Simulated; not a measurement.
Program: an electronic-structure code. Geometries: PBE0-D4/def2-TZVP. ΔE: electronic, gas phase. CBS: MP2 limit from def2 TZ/QZ plus the TZ coupled-cluster correction, frozen cores. Functionals use def2-TZVPP. B3LYP here is the variant with VWN-RPA as its local correlation; programs differ in this. Each species was taken in one conformer, which may not be the lowest.

Reaction (cleavage of the P–Si bond): `C#C[SiH2]P` + `OCS` → `OCSP` + `C#C[SiH3]`

```tsv
level	ΔE (kcal/mol)	difference from CCSD(T)/CBS
revPBE-D4	-0.2	-1.0
r2SCAN-D4	0.2	-0.6
BHLYP-D4	0.3	-0.5
ωB97X-V	0.8	0.0
ωB97M-V	0.4	-0.4
PBE-QIDH	1.2	0.4
PBE	0.6	-0.2
r2SCAN	0.3	-0.5
PBE0	1.3	0.5
B3LYP	0.3	-0.5
r2SCANh	0.5	-0.3
BHLYP	0.5	-0.3
CCSD(T)/def2-SVP	2.8	2.0
HF/def2-TZVPP	0.7	-0.1
CCSD(T)/def2-TZVPP	1.4	0.6
HF/def2-QZVPP	0.6	-0.2
CCSD(T)/CBS	0.8	0
```

Largest T1 diagnostic among the species: 0.014.

From BLYP to BHLYP (50 % exact exchange), in def2-TZVPP and without D4, ΔE moves by +0.8 kcal/mol. Leaving LDA and LC-ωPBE aside and taking each functional with its dispersion term where it has one, the values, not all of them listed here, spread over 2.2 kcal/mol, from BLYP-D4 to PBE-QIDH. At CCSD(T), def2-SVP lies +2.0 kcal/mol from the extrapolated value and def2-TZVPP +0.6 kcal/mol.

CCSD(T)/CBS has its own doubt, a few kJ/mol and more with outer-core shells, so smaller differences from it don't rank the levels.

Wall-clock times of runs on species here (7 to 9 atoms): revPBE-D4/def2-TZVPP single point (4 runs), 0.75 to 4.3 s each; PBE0-D4/def2-TZVP vibrational analysis (4 runs), 29 s to 4.5 min each. They ran on 2 threads of various Arm Neoverse and Intel Xeon processors (where recorded). Some hosts were shared, so the times are rough. The program was a development build.
